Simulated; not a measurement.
Problem. Neutral oganesson, [Rn] 5f14 6d10 7s2 7p6. All-electron calculation, non-relativistic Kohn-Sham, exchange-only B88, spin-polarised, spherical densities, point nucleus. Program: a radial shooting solver on a logarithmic mesh with Libxc functionals. Every spin shell is full or empty, so the densities are truly spherical. Functionals are evaluated on that one density, not self-consistently. Rank these orbital-free kinetic functionals by their error against the exact value of the orbitals, and give that value: Thomas-Fermi, von Weizsacker, TF + vW, TF + vW/9, TF + vW/5, LC94, APBEK, Thakkar, Pearson, LKT, PG1, DePristo-Kress, Ernzerhof.

Solution. Exact: 46324.4 hartree. From best to worst, with 100 (|E| - |E exact|)/|E exact| (equal figures are ties): LC94 +0.03, APBEK +0.04, DePristo-Kress -0.22, Ernzerhof -0.46, TF + vW/9 -0.63, Pearson -0.74, Thakkar -0.89, TF + vW/5 +2.13, Thomas-Fermi -4.08, PG1 +10.67, LKT +13.75, TF + vW +26.98, von Weizsacker -68.95.

Run time: the run behind this needed 0.52 s of wall time on one thread (processor not recorded).
